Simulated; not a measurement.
Reactions of F₃H₂NSi (`N[Si](F)(F)F`).

Gas-phase electronic energies from the program, PBE0-D4/def2-TZVP geometries. CCSD(T)/CBS adds triple-zeta CCSD(T) − MP2 to the extrapolated MP2 energy (def2 sets, frozen cores). This one scheme is used for every species, atoms too. Functionals use def2-TZVPP. No spin–orbit coupling; open shells (•) take unrestricted orbitals. For Br outer-core shells are correlated without core-valence functions, so the limit isn't a true one: a few kJ/mol of doubt a bond, and 10 to 20 or more in all where bonds break to atoms. Scalar relativity is left out up to krypton. One conformer a species, not always the lowest.

```tsv
reaction	CCSD/CBS(def2) (eV)	r2SCAN-D4 (eV)	B2PLYP (eV)
`N[Si](F)(F)F` + `N[SiH](O)Br` → `N[SiH](O)[Si](N)(F)F` + `FBr`	5.61	5.42	5.42
`N[Si](F)(F)F` + `O=C[SiH2]CS` → `F[Si](F)(F)CS` + `N[SiH2]C=O`	0.27	0.27	0.25
`N[Si](F)(F)F` + NH₃ → `N[Si](N)(F)F` + H–F	0.79	0.82	0.83
`N[Si](F)(F)F` + H• → `[NH][Si](F)(F)F`• + H₂	0.56	0.46	0.55
`N[Si](F)(F)F` + `N[SiH2]C[SiH2]N` → `N[SiH2][Si](N)(F)F` + `N[SiH2]CF`	3.16	3.07	3.04
`N[Si](F)(F)F` + `C=CC(=C)C` → `C[Si](F)(F)F` + `C=CC(=C)N`	0.76	0.61	0.68
`N[Si](F)(F)F` + `C[CH2][Al]([CH3])[OH]` → `N[Si](O)(F)F` + `C[CH2][Al]([CH3])[F]`	-0.17	-0.17	-0.17
`N[Si](F)(F)F` + H₂ → `F[SiH](F)F` + NH₃	0.52	0.60	0.51
`N[Si](F)(F)F` + `CC(C)(C)N` → `CC(C)(C)N[Si](F)(F)F` + NH₃	-0.02	-0.04	0.01
`N[Si](F)(F)F` + H₂O → `O[Si](F)(F)F` + NH₃	-0.40	-0.43	-0.44
```

(1) Give the CCSD(T)/CBS values in the same order. (An estimate is asked.)

Largest T1 diagnostic: 0.014, for `N[SiH2]C=O`.

Answers

(1) Computed: 5.52, 0.28, 0.77, 0.61, 3.15, 0.73, -0.17, 0.54, -0.04, -0.40 eV.

Wall times of runs on species here (2 to 19 atoms): PBE0-D4/def2-TZVPP single point (26 runs), 0.05 to 15 s each on 2 to 5 threads, plus one NVIDIA H100 GPU for 4 of the runs; PBE0-D4/def2-TZVP vibrational analysis (20 runs), 0.15 s to 6.4 min each on 2 to 4 threads. They ran on various AMD EPYC, Arm Neoverse and Intel Xeon processors (where recorded). Some hosts and some GPUs were shared with other jobs. The program was a development build.
